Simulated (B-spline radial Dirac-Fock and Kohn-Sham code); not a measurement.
# Ionisation of each subshell: Yb²⁺

System: the Yb²⁺ ion, [Xe] 4f14, inside a Watson sphere of charge -2 and radius 2.7 Å (a model of the Madelung potential; inside it an electron's potential energy is raised by 10.7 eV); nuclear rms radius 5.3108 fm (A = 174).

The run's input, task.json:

```json
{"items": [{
  "Z": 70,
  "q": 2,
  "cfg": [[1, 0, 2], [2, 0, 2], [2, 1, 6], [3, 0, 2], [3, 1, 6], [3, 2, 10], [4, 0, 2], [4, 1, 6], [4, 2, 10], [4, 3, 14], [5, 0, 2], [5, 1, 6]],
  "A": 174,
  "rrms": 5.3108,
  "watson": [-2, 2.7],
  "do": ["binding"]
}]}
```

Command: `python xray_run.py task.json out`

The computed values come from an atomic code on a B-spline grid: multi-electron Dirac-Fock with separately optimised hole states, Breit and Lamb-shift corrections added in first order. The model has no electron correlation. Energies are counted from the vacuum level.

All terms are in eV, carry their sign (relaxation lowers the binding energy) and add up to the binding energy; ⟨r⟩ is the mean radius of the orbital in the initial state.

```csv
subshell,−ε (Koopmans),relaxation,Breit,QED,binding energy,⟨r⟩ (bohr)
1s,61709.1,-85.71,-190.65,-99.45,61333.3,0.020
2s,10585.9,-51.61,-20.77,-14.14,10499.3,0.083
2p1/2,10073.4,-55.83,-34.42,0.22,9983.3,0.069
2p3/2,9023.9,-53.21,-21.31,-1.25,8948.1,0.076
3s,2444.7,-29.95,-3.68,-3.23,2407.8,0.216
3p1/2,2219.2,-30.83,-6.33,-0.03,2182.0,0.206
3p3/2,1992.6,-29.47,-3.61,-0.32,1959.2,0.220
3d3/2,1614.3,-31.88,-2.68,0.24,1580.0,0.193
3d5/2,1565.3,-31.38,-1.66,0.11,1532.4,0.198
4s,511.7,-12.66,-0.75,-0.76,497.5,0.489
4p1/2,419.3,-12.34,-1.28,0.00,405.6,0.497
4p3/2,367.5,-11.24,-0.65,-0.07,355.6,0.528
4d3/2,215.3,-10.51,-0.35,0.05,204.5,0.556
4d5/2,205.6,-10.10,-0.15,0.02,195.4,0.567
4f5/2,18.30,-7.37,0.06,0.03,11.03,0.742
4f7/2,16.71,-7.07,0.13,0.02,9.78,0.759
5s,69.88,-1.65,-0.10,-0.11,68.01,1.235
5p1/2,42.17,-1.34,-0.14,0.00,40.70,1.383
5p3/2,35.70,-1.06,-0.06,0.00,34.58,1.492
```

For the deepest level, K (1s), the Breit terms make up -0.311 % of the binding energy, QED -0.162 % and orbital relaxation -0.140 %.

Spin-orbit splittings: 2p 1035.2 eV, 3p 222.8 eV, 3d 47.63 eV, 4p 50.06 eV, 4d 9.09 eV, 4f 1.24 eV, 5p 6.12 eV.
